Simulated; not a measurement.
C2H4NO, SMILES `C[N+]C=O` (lower singlet) (charge 1, multiplicity 1). This singlet lies 0.14 eV below the relaxed triplet at the level frozen-core SC-NEVPT2@CASSCF(2e,2o)/cc-pVTZ.

Cartesian coordinates (Å):
SMILES: C[N+]C=O
```xyz
8

C      1.0269     0.1108     0.1236
N     -0.1189    -0.3318    -0.5496
C     -1.3937    -0.1897    -0.1304
O     -1.5167     0.9186    -0.6293
H      1.5109    -0.8835     0.3124
H      1.7184     0.5971    -0.5705
H      0.8659     0.6342     1.0650
H     -2.0926    -0.8558     0.3789
```
Charge +1, spin multiplicity 1.

The restricted HF start is unstable towards unrestricted orbitals.

Problem. Give the natural occupations of the active orbitals, the CASSCF energy and the corrected energy for frozen-core SC-NEVPT2@CASSCF(2e,2o)/cc-pVTZ // B3LYP-D3(BJ)/def2-TZVP.

Solution. 
```yaml
natural_occupations: 1.79, 0.21
CASSCF energy: -207.0662 Ha
corrected_energy: -207.7658 Ha
```
